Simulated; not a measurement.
Start from `OC1CB1F` and change one atom or group to get `FB1CC1[SiH3]`.

PBE0-D4/def2-TZVP geometries, multiplicity 1. Each molecule was computed in one conformer, which needn't be the lowest.

| property | `OC1CB1F` |
| --- | --- |
| HOMO energy (B3LYP/def2-TZVPP) / eV | -6.88 |
| HOMO–LUMO gap (PBE/def2-TZVPP) / eV | 3.70 |
| LUMO energy (ωB97M-V/def2-TZVPP) / eV | 1.18 |
| HOMO energy (PBE/def2-TZVPP) / eV | -5.62 |
| HOMO–LUMO gap (ωB97M-V/def2-TZVPP) / eV | 10.58 |
| LUMO energy (PBE/def2-TZVPP) / eV | -1.92 |

(1) What does the change do to each property? (An estimate is asked.)

Answers

(1) The program gave:
```
                               property  `FB1CC1[SiH3]`  shift
    HOMO energy (B3LYP/def2-TZVPP) / eV           -7.35  -0.47
    HOMO–LUMO gap (PBE/def2-TZVPP) / eV            4.52   0.82
  LUMO energy (ωB97M-V/def2-TZVPP) / eV            1.33   0.15
      HOMO energy (PBE/def2-TZVPP) / eV           -6.22  -0.60
HOMO–LUMO gap (ωB97M-V/def2-TZVPP) / eV           11.15   0.57
      LUMO energy (PBE/def2-TZVPP) / eV           -1.70   0.22
```

With PBE0 the HOMO falls by 0.48 eV and the LUMO rises by 0.21 eV, so the gap widens by about 0.69 eV. PBE moves the HOMO by -0.60 eV and ωB97M-V by -0.42 eV.

B3LYP here is the variant with VWN-RPA as its local correlation; programs differ in this.

Positive LUMOs are unbound, so they and the gaps depend on the basis.

Wall times of runs on species here (9 to 11 atoms): PBE0-D4/def2-TZVPP single point (2 runs), 2.4 to 3.4 s each on 2 to 4 threads; B97M-V/def2-TZVPP single point, 12 s on 2 threads; PBE0-D4/def2-TZVP relaxation (2 runs), 21 to 40 s each on 2 to 4 threads; PBE0-D4/def2-TZVP vibrational analysis, 2.4 min on 2 threads. They ran on Arm Neoverse V1 or Arm Neoverse V2. The hosts were shared with other jobs. The program was a development build.
